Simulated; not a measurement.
Nudged elastic band run: BBrFH₃O

Input:

```yaml
crystal:
  periodic: [false, false, false]
  atoms:
    - { symbol: B, position_ang: [-0.150857, -0.378585, -0.029237] }
    - { symbol: O, position_ang: [-0.453897, 0.21201, 1.148094] }
    - { symbol: H, position_ang: [-1.113, -0.268641, 1.69187] }
    - { symbol: H, position_ang: [0.651885, 0.149486, -0.769137] }
    - { symbol: F, position_ang: [-0.737597, -1.516888, -0.343665] }
    - { symbol: Br, position_ang: [0.76029, 3.090862, 1.801397] }
    - { symbol: H, position_ang: [0.178875, 1.767457, 1.575479] }
basis:
  gaussian: { orbitals: def2-SVP }
hamiltonian:
  xc: lda
neb:
  order_check: false
  images: 7
  f_tol: 0.03
  max_iterations: 60
  final_atoms:
    - { symbol: B, position_ang: [0.07646775, 0.3768582, 0.09702244] }
    - { symbol: O, position_ang: [-0.04823984, -0.02926256, 1.66018772] }
    - { symbol: H, position_ang: [-0.95047192, -0.42603423, 1.72602965] }
    - { symbol: H, position_ang: [1.10013691, -0.10190556, -0.35672114] }
    - { symbol: F, position_ang: [-1.10136951, -0.04712786, -0.4179715] }
    - { symbol: Br, position_ang: [0.16505066, 2.38740397, 0.32234153] }
    - { symbol: H, position_ang: [-0.10587506, 0.89576903, 2.0439123] }
  initial_path:
    images:
      - { positions_ang: [[-0.150857, -0.378585, -0.029237], [-0.453897, 0.21201, 1.148094], [-1.113, -0.268641, 1.69187], [0.651885, 0.149486, -0.769137], [-0.737597, -1.516888, -0.343665], [0.76029, 3.090862, 1.801397], [0.178875, 1.767457, 1.575479]] }
      - { positions_ang: [[-0.09892021, -0.29549899, -0.01130671], [-0.35612197, 0.17792643, 1.30961358], [-1.0817192, -0.25207218, 1.79115645], [0.77023825, 0.09612559, -0.69712911], [-0.81282114, -1.16717329, -0.43037252], [0.58802539, 2.87301148, 1.50784118], [0.12701788, 1.62338196, 1.60499813]] }
      - { positions_ang: [[-0.04698342, -0.21241298, 0.00662359], [-0.25834694, 0.14384286, 1.47113316], [-1.05043841, -0.23550337, 1.8904429], [0.88859151, 0.04276519, -0.62512122], [-0.88804528, -0.81745858, -0.51708003], [0.41576077, 2.65516096, 1.21428536], [0.07516076, 1.47930691, 1.63451725]] }
      - { positions_ang: [[0.00495337, -0.12932697, 0.02455388], [-0.1605719, 0.10975929, 1.63265274], [-1.01915761, -0.21893455, 1.98972934], [1.00694476, -0.01059522, -0.55311333], [-0.96326942, -0.46774386, -0.60378755], [0.24349616, 2.43731044, 0.92072954], [0.02330364, 1.33523187, 1.66403638]] }
      - { positions_ang: [[0.05689016, -0.04624096, 0.04248418], [-0.06279687, 0.07567572, 1.79417232], [-0.98787681, -0.20236573, 2.08901579], [1.12529802, -0.06395563, -0.48110544], [-1.03849356, -0.11802915, -0.69049507], [0.07123155, 2.21945992, 0.62717372], [-0.02855348, 1.19115683, 1.69355551]] }
      - { positions_ang: [[0.06178456, 0.05953383, 0.05611874], [-0.05915761, 0.04944115, 1.76067617], [-0.97852559, -0.25828286, 1.99826926], [1.11900774, -0.07344311, -0.45000936], [-1.05421255, -0.10030383, -0.62236418], [0.09468633, 2.26144593, 0.55096567], [-0.04788388, 1.11730988, 1.78114471]] }
      - { positions_ang: [[0.06667896, 0.16530862, 0.06975331], [-0.05551836, 0.02320658, 1.72718002], [-0.96917437, -0.31419998, 1.90752272], [1.11271747, -0.08293059, -0.41891329], [-1.06993153, -0.0825785, -0.55423329], [0.1181411, 2.30343195, 0.47475763], [-0.06721427, 1.04346293, 1.86873391]] }
      - { positions_ang: [[0.07157335, 0.27108341, 0.08338787], [-0.0518791, -0.00302799, 1.69368387], [-0.95982314, -0.37011711, 1.81677618], [1.10642719, -0.09241807, -0.38781721], [-1.08565052, -0.06485318, -0.48610239], [0.14159588, 2.34541796, 0.39854958], [-0.08654466, 0.96961598, 1.9563231]] }
      - { positions_ang: [[0.07646775, 0.3768582, 0.09702244], [-0.04823984, -0.02926256, 1.66018772], [-0.95047192, -0.42603423, 1.72602965], [1.10013691, -0.10190556, -0.35672114], [-1.10136951, -0.04712786, -0.4179715], [0.16505066, 2.38740397, 0.32234153], [-0.10587506, 0.89576903, 2.0439123]] }
```

Run as:

```bash
$ dft run input.yaml --threads 2 --pin off --max-ram 3072MiB --backend cpu --events-out ev --progress --plain --runs-dir out
```

Output, in part (warnings, iteration lines, the closing report on the highest movable image, with atoms numbered from 0):

```
NEB end point (image 0): max|allowed force component| = 3.235e-3 eV/Å (the criterion of neb.relax_end_points is 1.000e-2)
NEB end point (image 8): max|allowed force component| = 1.995e-2 eV/Å (the criterion of neb.relax_end_points is 1.000e-2)
NEB iter   1: max|band force component| = 8.471e0 eV/Å  barrier→ = 2.3525 eV  barrier← = 2.2788 eV  Δτ_max = 0.1951 Å  (228 SCF iters)
NEB iter   2: max|band force component| = 3.634e0 eV/Å  barrier→ = 0.8027 eV  barrier← = 0.7290 eV  Δτ_max = 0.1971 Å  (219 SCF iters)
NEB iter   3: max|band force component| = 1.168e0 eV/Å  barrier→ = 0.5504 eV  barrier← = 0.4767 eV  Δτ_max = 0.1985 Å  (199 SCF iters)
NEB iter   4: max|band force component| = 2.087e0 eV/Å  barrier→ = 0.6731 eV  barrier← = 0.5994 eV  Δτ_max = 0.0997 Å  (198 SCF iters)
NEB iter   5: max|band force component| = 1.746e0 eV/Å  barrier→ = 0.6342 eV  barrier← = 0.5605 eV  Δτ_max = 0.0992 Å  (193 SCF iters)
NEB iter   6: max|band force component| = 1.742e0 eV/Å  barrier→ = 0.5943 eV  barrier← = 0.5206 eV  Δτ_max = 0.0900 Å  (193 SCF iters)
NEB iter   7: max|band force component| = 1.189e0 eV/Å  barrier→ = 0.5071 eV  barrier← = 0.4334 eV  Δτ_max = 0.1001 Å  (195 SCF iters)
NEB iter   8: max|band force component| = 9.977e-1 eV/Å  barrier→ = 0.4535 eV  barrier← = 0.3799 eV  Δτ_max = 0.1001 Å  (195 SCF iters)
NEB iter   9: max|band force component| = 6.914e-1 eV/Å  barrier→ = 0.4117 eV  barrier← = 0.3380 eV  Δτ_max = 0.0716 Å  (193 SCF iters)
NEB iter  10: max|band force component| = 4.690e-1 eV/Å  barrier→ = 0.3784 eV  barrier← = 0.3047 eV  CI = image 6  Δτ_max = 0.0706 Å  (189 SCF iters)
NEB iter  11: max|band force component| = 3.845e-1 eV/Å  barrier→ = 0.4278 eV  barrier← = 0.3541 eV  CI = image 6  Δτ_max = 0.0824 Å  (188 SCF iters)
NEB iter  12: max|band force component| = 3.081e-1 eV/Å  barrier→ = 0.4290 eV  barrier← = 0.3553 eV  CI = image 6  Δτ_max = 0.0328 Å  (185 SCF iters)
NEB iter  13: max|band force component| = 1.792e-1 eV/Å  barrier→ = 0.4224 eV  barrier← = 0.3487 eV  CI = image 6  Δτ_max = 0.0224 Å  (180 SCF iters)
NEB iter  14: max|band force component| = 7.571e-2 eV/Å  barrier→ = 0.4218 eV  barrier← = 0.3481 eV  CI = image 6  Δτ_max = 0.0142 Å  (192 SCF iters)
NEB iter  15: max|band force component| = 1.036e-1 eV/Å  barrier→ = 0.4214 eV  barrier← = 0.3477 eV  CI = image 6  Δτ_max = 0.0071 Å  (188 SCF iters)
NEB iter  16: max|band force component| = 4.906e-2 eV/Å  barrier→ = 0.4213 eV  barrier← = 0.3476 eV  CI = image 6  Δτ_max = 0.0024 Å  (176 SCF iters)
NEB iter  17: max|band force component| = 2.521e-2 eV/Å  barrier→ = 0.4212 eV  barrier← = 0.3476 eV  CI = image 6  Δτ_max = 0.0000 Å  (317 SCF iters)
Total energy: -75388.22442733 eV, -2770.4661477306 hartree
Atom 0 at     0.027974     0.080762     0.162342 Å, force     0.001752    -0.009400    -0.025195 eV/Å
Atom 1 at    -0.075312    -0.098465     1.607463 Å, force    -0.004524     0.005295     0.018321 eV/Å
Atom 2 at    -1.008085    -0.302158     1.844005 Å, force    -0.000246    -0.007264    -0.004334 eV/Å
Atom 3 at     1.115388    -0.083472    -0.344156 Å, force    -0.003576     0.003171     0.003988 eV/Å
Atom 4 at    -1.097030    -0.180158    -0.485274 Å, force     0.002670     0.004931     0.006852 eV/Å
Atom 5 at     0.126159     2.458758     0.621748 Å, force    -0.000135     0.000003    -0.000612 eV/Å
Atom 6 at     0.046605     1.180435     1.668672 Å, force     0.004060     0.003263     0.000980 eV/Å
Dipole moment:    -0.239323    -0.331690     0.391880 e Å
```

The run converged. A vibrational analysis at the climbing image gives one clearly imaginary mode, 642i cm⁻¹: a first-order saddle point. The orbitals stay closed-shell, which can raise the energy where a bond breaks towards radicals; this wasn't checked here.

Final band (atoms are numbered from 1 in the order of the input):

| image | path coordinate (Å) | energy (kJ/mol) | Br6–H7 (Å) | B1–Br6 (Å) | O2–H7 (Å) |
| --- | --- | --- | --- | --- | --- |
| 0 | 0.00 | 0.0 | 1.46 | 4.03 | 1.73 |
| 1 | 0.47 | 0.4 | 1.46 | 3.93 | 1.74 |
| 2 | 0.94 | 1.4 | 1.46 | 3.78 | 1.75 |
| 3 | 1.40 | 3.1 | 1.46 | 3.56 | 1.79 |
| 4 | 1.87 | 5.6 | 1.46 | 3.28 | 1.83 |
| 5 | 2.34 | 14.6 | 1.48 | 2.86 | 1.70 |
| 6 | 2.81 | 40.6 | 1.65 | 2.42 | 1.29 |
| 7 | 3.18 | 17.3 | 1.95 | 2.15 | 1.06 |
| 8 | 3.54 | 7.1 | 2.29 | 2.03 | 1.00 |

Run time: 53 s on 2 threads of Intel(R) Xeon(R) 6975P-C (Granite Rapids), with other jobs on the host, peak memory 0.14 GiB.
